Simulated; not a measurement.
Species: Sg+. Configuration: [Rn] 5f14 6d3 7s2. Calculated with a radial shooting solver on a logarithmic mesh with Libxc functionals: Dirac Kohn-Sham, BLYP, spin-unpolarised, spherical densities, point nucleus; open shells are shared between the two j in proportion to 2j + 1.

Radial electron density D(r) = 4 pi r^2 rho(r):

```
   r/bohr * D(r) (the largest magnitude, 212, reaches the edge; | marks zero)
 0.001036 |              *
 0.001416 |                   *
 0.001934 |                         *
 0.002642 |                                 *
 0.003609 |                                        *
 0.004931 |                                             *
 0.006736 |                                              *
 0.009203 |                                            *
  0.01257 |                                        *
  0.01718 |                                        *
  0.02346 |                                               *
  0.03231 |                                                      *
  0.04415 |                                                  *
  0.06031 |                                            *
  0.08239 |                                                    *
   0.1126 |                                                   *
   0.1538 |                                     *
   0.2101 |                                        *
    0.287 |                                  *
   0.3921 |                 *
   0.5357 |               *
   0.7318 |            *
   0.9997 |      *
    1.377 |  *
    1.881 |*
     2.57 |*
     3.51 *
    4.796 *
    6.552 *
    8.951 *
```

D(r) has 5 maxima, at r = 0.00642, 0.0336, 0.0967, 0.231, 0.527 bohr, and minima at 0.0146, 0.0594, 0.168, 0.468 bohr, inside which lie 2.18, 10.66, 30.37, 63.86 electrons.

The calculation behind this took 0.25 s of wall time on one thread (processor not recorded).
